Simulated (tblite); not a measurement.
Compound: C6H7N2 (doublet state).
Numbering: `[CH2:1]=[C:2]([CH3:3])/[N:4]=[CH:5]\[CH:6][C:7]#[N:8]` (hydrogens: H9, H10 on C1; H11, H12, H13 on C3; H14 on C5; H15 on C6)

Structure used (GFN2-xTB), in Å, numbered top down from 1:
```
atom  x, y, z in Å
C1    -1.1176   -1.0361    0.7270
C2    -1.0200   -0.0512   -0.2044
C3    -2.1733    0.8550   -0.5201
N4     0.0383    0.0860   -1.0162
C5     1.2944   -0.0998   -0.7175
C6     1.8663    0.0462    0.5356
C7     3.2354   -0.0379    0.7316
N8     4.3712   -0.1388    0.9030
H9    -2.0296   -1.2019    1.2718
H10   -0.3173   -1.7393    0.8841
H11   -2.4055    0.7905   -1.5806
H12   -1.9000    1.8866   -0.3047
H13   -3.0509    0.5903    0.0615
H14    1.9493   -0.2502   -1.5704
H15    1.2549    0.3085    1.3888
```

All values are computed: GFN2-xTB (tblite) harmonic vibrations without scaling, gas phase. Against measured fundamentals such values can be off by several per cent, at times by over 20. One conformer, not necessarily the lowest. Open shells enter through the occupations alone, without spin polarisation, and single modes of such species can be off by tens of per cent.

Harmonic wavenumbers (cm⁻¹): 43.6, 68.8, 89.8, 150.2, 183.3, 252.2, 372.4, 409.9, 446.6, 496.1, 515.3, 571.1, 678.6, 740.3, 820.1, 885.4, 910.8, 966.0, 1009.8, 1025.1, 1057.0, 1188.4, 1254.0, 1280.3, 1363.8, 1393.2, 1432.1, 1451.3, 1459.0, 1474.0, 1536.1, 2297.8, 3018.2, 3020.4, 3042.0, 3060.7, 3061.4, 3109.1, 3146.1.

A = 6712, B = 928.0, C = 870.7 MHz; mass 107.061 u (most abundant isotopes); point group C1, symmetry number 1; spin multiplicity 2.

**Question.** Zero-point energy?

**Answer.** ½Σν̃ = 24640 cm⁻¹ = 294.76 kJ/mol.

**Question.** What is S at 350 K and 1 bar for an ideal gas of classical rigid rotors and harmonic oscillators?

**Answer.** Translation 170.47, rotation 121.13, vibration 126.39, spin (R ln 2) 5.76: S = 423.8 J/(mol K).

**Question.** And Cp and H(350 K) − H(0)?

**Answer.** Cp = 155.33 J/(mol K), of which vibrations give 122.08 (their classical limit is 39 R = 324.3); H(350 K) − H(0) = 33.99 kJ/mol without the zero-point energy, 22.35 from vibrations.

**Question.** How do the functions run with temperature in this model?

**Answer.** 
```json
{"T (K)": "50", "S (J/(mol K))": "246.8", "Cp (J/(mol K))": "55.2", "H − H(0) (kJ/mol)": "2.13", "G − H(0) (kJ/mol)": "-10.21", "ln q(vib)": "0.58"}
{"T (K)": "100", "S (J/(mol K))": "290.8", "Cp (J/(mol K))": "73.1", "H − H(0) (kJ/mol)": "5.36", "G − H(0) (kJ/mol)": "-23.73", "ln q(vib)": "1.78"}
{"T (K)": "298.15", "S (J/(mol K))": "400.2", "Cp (J/(mol K))": "138.9", "H − H(0) (kJ/mol)": "26.36", "G − H(0) (kJ/mol)": "-92.96", "ln q(vib)": "6.38"}
{"T (K)": "373.15", "S (J/(mol K))": "433.9", "Cp (J/(mol K))": "162.4", "H − H(0) (kJ/mol)": "37.66", "G − H(0) (kJ/mol)": "-124.26", "ln q(vib)": "8.03"}
{"T (K)": "500", "S (J/(mol K))": "486.4", "Cp (J/(mol K))": "196.3", "H − H(0) (kJ/mol)": "60.50", "G − H(0) (kJ/mol)": "-182.68", "ln q(vib)": "10.75"}
{"T (K)": "750", "S (J/(mol K))": "575.6", "Cp (J/(mol K))": "243.4", "H − H(0) (kJ/mol)": "115.92", "G − H(0) (kJ/mol)": "-315.78", "ln q(vib)": "15.83"}
{"T (K)": "1000", "S (J/(mol K))": "650.1", "Cp (J/(mol K))": "274.1", "H − H(0) (kJ/mol)": "180.87", "G − H(0) (kJ/mol)": "-469.26", "ln q(vib)": "20.47"}
```

q(vib) and H(0) count from the zero-point level.

**Question.** Which modes carry the vibrational entropy at 350 K?

**Answer.** 43.6 cm⁻¹: 22.62; 68.8 cm⁻¹: 18.84; 89.8 cm⁻¹: 16.65; 150.2 cm⁻¹: 12.45; 183.3 cm⁻¹: 10.86; 252.2 cm⁻¹: 8.38 J/(mol K); the other 33 give 36.59 together.

**Question.** What must be added to the electronic energy to get the Gibbs energy at 350 K and 1 bar?

**Answer.** ZPE + [H(350 K) − H(0)] − T·S = 294.76 + 33.99 − 148.31 = 180.44 kJ/mol.

Hindered rotation and anharmonicity are outside this model. Other conformers, if any are populated, would add a mixing term that is left out. The structure is chiral; the term R ln 2 for an equal mix with its mirror image is left out.

Run time: the GFN2-xTB harmonic vibrations run behind this (15 atoms in its input) took 0.33 s of wall time on one thread of Arm Neoverse V2. The host was shared with other jobs.
